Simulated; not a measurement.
Computed with an electronic-structure code on PBE0-D4/def2-TZVP structures; ΔE is electronic, products minus reactants. CCSD(T)/CBS adds triple-zeta CCSD(T) − MP2 to the extrapolated MP2 energy (def2 sets, frozen cores). For Ge outer-core shells are correlated without core-valence functions, which leaves a few kJ/mol of doubt a bond. Scalar relativity is left out up to krypton. One conformer a species, not always the lowest.

Consider the isomerisation: `C[B]([GeH3])[AlH][F]` → `FC[BH][GeH2][AlH2]`.

```tsv
species	MP2/def2-QZVPP energy (Eh)
`C[B]([GeH3])[AlH][F]`	-2484.70105
`FC[BH][GeH2][AlH2]`	-2484.60991
```

(1) Work out ΔE.

Largest T1 diagnostic among the species: 0.013.

## Answers

(1) ΔE = (-2484.60991) − (-2484.70105) = 0.09114 Eh = +2.48 eV. CCSD(T)/CBS gives +2.38 eV.

From PBE to PBE0 (25 % exact exchange), in def2-TZVPP and without D4, ΔE moves by +0.04 eV. In def2-TZVPP, CCSD(T) changes the Hartree–Fock value by +0.08 eV (the triples alone add −0.00 eV) and MP2 changes it by +0.18 eV.

Wall-clock times of runs on species here (12 atoms): PBE0-D4/def2-TZVPP single point (2 runs), 4.7 to 6 s each; CCSD(T)/def2-TZVPP single point (2 runs), 6.9 to 7 min each. They ran on 4 threads of Arm Neoverse V1. The hosts were shared, and the program was a development build.
